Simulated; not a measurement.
The numbers below are computed, except where a source is named.
Species: Sc3+. Configuration: [He] 2s2 2p5 3s2 3p6 4s1 (not the ground configuration).

Level of theory: Dirac Kohn-Sham, BLYP, spin-unpolarised, spherical densities, finite nucleus; open shells are shared between the two j in proportion to 2j + 1; Fermi nuclear charge, rms radius 3.5459 fm (a radial shooting solver on a logarithmic mesh with Libxc functionals).

Energy parts (hartree):
| part | energy |
|---|---|
| total | -747.35758 |
| kinetic | 754.15932 |
| electron-nucleus | -1741.08753 |
| Hartree | 276.09571 |
| exchange-correlation | -36.52508 |

Orbitals (lengths in bohr, moments of r in powers of bohr; r(max) is where P^2 peaks; r(90%) holds 90 % of the orbital's charge):
orbital     occ.  eigenvalue (hartree)   r(max)      <r^4>      <r>  r(90%)
1s1/2          2             -165.2347  0.04779  0.0001321  0.07300   0.130
2s1/2          2             -20.16828   0.2808    0.03191   0.3379   0.524
2p1/2    1.66667             -17.26973   0.2273    0.02478   0.2988   0.491
2p3/2    3.33333             -17.09050   0.2294    0.02548   0.3013   0.494
3s1/2          2              -3.64136   0.8827      2.108    1.004    1.49
3p1/2          2              -2.83614   0.8968      2.734    1.047    1.59
3p3/2          4              -2.81237   0.9022      2.798    1.053    1.60
3d3/2          0              -1.56797   0.8706      5.421    1.156    1.89
3d5/2          0              -1.56526   0.8720      5.454    1.158    1.89
4s1/2          1              -1.05612    2.352      80.17    2.571    3.70
4p1/2          0              -0.85653    2.604      124.6    2.858    4.14
4p3/2          0              -0.85276    2.616      126.5    2.869    4.15

The highest occupied level is 4s1/2 at -28.739 eV. The configuration is held as typed, so some empty levels lie below it. The electron density at the nucleus is 7305 e/bohr^3. The density falls to 0.001 e/bohr^3 at r = 3.68 bohr.

The calculation behind this took 0.11 s (wall time) on one thread (processor not recorded).
